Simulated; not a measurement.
Reaction (ligand exchange at the Si–N bond): `C=C[SiH2]N[SiH3]` + `NBO` → `NBO[SiH3]` + `C=C[SiH2]N`

Isolated molecules relaxed with PBE0-D4/def2-TZVP; ΔE leaves out vibrations. CBS: MP2 limit from def2 TZ/QZ plus the TZ coupled-cluster correction, frozen cores. This one scheme is used for every species. DFT in def2-TZVPP. HSE06 is defined as in plane-wave codes. Each species was taken in one conformer, which may not be the lowest.

| level | ΔE (kJ/mol) | difference from CCSD(T)/CBS |
| --- | --- | --- |
| PBE-D4 | -26.8 | 4.4 |
| revPBE-D4 | -24.8 | 6.4 |
| B97M-V | -34.7 | -3.5 |
| r2SCAN0-D4 | -32.8 | -1.6 |
| HSE06-D4 | -27.9 | 3.3 |
| BHLYP-D4 | -35.7 | -4.5 |
| PBE-QIDH | -30.3 | 0.9 |
| HF/def2-QZVPP | -43.2 | -12.0 |
| HF/CBS(def2) | -43.2 | -12.0 |
| CCSD/CBS(def2) | -32.8 | -1.6 |
| CCSD(T)/CBS | -31.2 | 0 |

Largest T1 diagnostic among the species: 0.012.

In def2-TZVPP, CCSD(T) changes the Hartree–Fock value by +11.6 kJ/mol (the triples alone add +1.6 kJ/mol) and MP2 changes it by +12.2 kJ/mol. Leaving LDA and LC-ωPBE aside and taking each functional with its dispersion term where it has one, the values, not all of them listed here, spread over 11.0 kJ/mol, from CAM-B3LYP-D4 to revPBE-D4. The D4 term adds +3.2 kJ/mol with B3LYP and +1.8 kJ/mol with PBE0; it sums over pairs of atoms, weighted by their polarisabilities, and B3LYP, whose exchange is more repulsive, gets the larger term.

B3LYP here is the variant with VWN-RPA as its local correlation; programs differ in this.

CCSD(T)/CBS has its own doubt, a few kJ/mol and more with outer-core shells, so smaller differences from it don't rank the levels.

Wall-clock times of runs on species here (7 to 14 atoms): revPBE-D4/def2-TZVPP single point (4 runs), 1.8 to 4.7 s each on 2 to 4 threads; CAM-B3LYP-D4/def2-TZVPP single point (4 runs), 2.2 to 7.5 s each on 2 to 4 threads; HSE06-D4/def2-TZVPP single point, 7.5 s on 2 threads; PBE0-D4/def2-TZVP vibrational analysis (4 runs), 62 s to 5.3 min each on 2 to 4 threads. They ran on AMD EPYC 7R13 or Arm Neoverse V2 (where recorded). Some hosts were shared, so the times are rough. The program was a development build.
